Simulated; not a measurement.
Trial structure: B3, start arrangement: zigzag chain.

```xyz
3

B     -0.2875     0.0000    -1.5007
B      0.5750     0.0000     0.0000
B     -0.2875     0.0000     1.5007
```
Charge 0, spin multiplicity 2.

**Question.** Describe the outcome of relaxing it with PBE-D3(BJ)/def2-TZVP, unrestricted as run.

**Answer.** After 10 energy evaluations the energy has fallen by 60.2 kcal/mol and the atoms rearrange to a network that is planar, 3 bonds (3 B with 2 neighbours). Against the start: Newly counted as bonds: B1–B3 (3.00 → 1.56 Å). The end point (D3h): minimum.

Final geometry:
```xyz
3

B     -0.4461     0.0000    -0.7794
B      0.8980     0.0000     0.0034
B     -0.4520     0.0000     0.7760
```

At the end point <S²> = 0.80. The multiplicity was held at 2; other spin states were not compared, and one may lie lower. Bonds are judged by distance (1.2 times the sum of covalent radii, 1.32 for bridging hydrogen, 1.5 where pieces are held stiffly; atoms across a flat four-ring of two O, N, S or halogen bridges, and doubly bridged s-block atoms, are not joined).
